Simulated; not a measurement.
A geometry optimisation was started from the structure below. HP, multiplicity 5.

```xyz
2

P      0.7056    -0.0138     0.0264
H     -0.7056     0.0138    -0.0264
```
Charge 0, spin multiplicity 5.

Question: Where does a relaxation with PBE/def2-TZVP, unrestricted take it?

Answer: After 12 energy evaluations the energy has fallen by 347.6 kJ/mol and it ends as separated P + H (closest contact P1···H2 4.7 Å). Against the intended bonding: No longer counted as bonds: P1–H2 (1.41 → 4.70 Å). The end point (C∞v): shallow minimum of a very loose contact (lowest mode 55 cm⁻¹).

Final geometry:
```xyz
2

P      2.3494    -0.0459     0.0879
H     -2.3494     0.0459    -0.0879
```

At this level the state lies 312.7 kJ/mol above the end found at multiplicity 3. At the end point <S²> = 6.00. Which piece holds the spin is not read from the run. Distances between the pieces and their soft modes are only loosely converged. Bonds are judged by distance (1.2 times the sum of covalent radii, 1.32 for bridging hydrogen, 1.5 where pieces are held stiffly; atoms across a flat four-ring of two O, N, S or halogen bridges, and doubly bridged s-block atoms, are not joined).
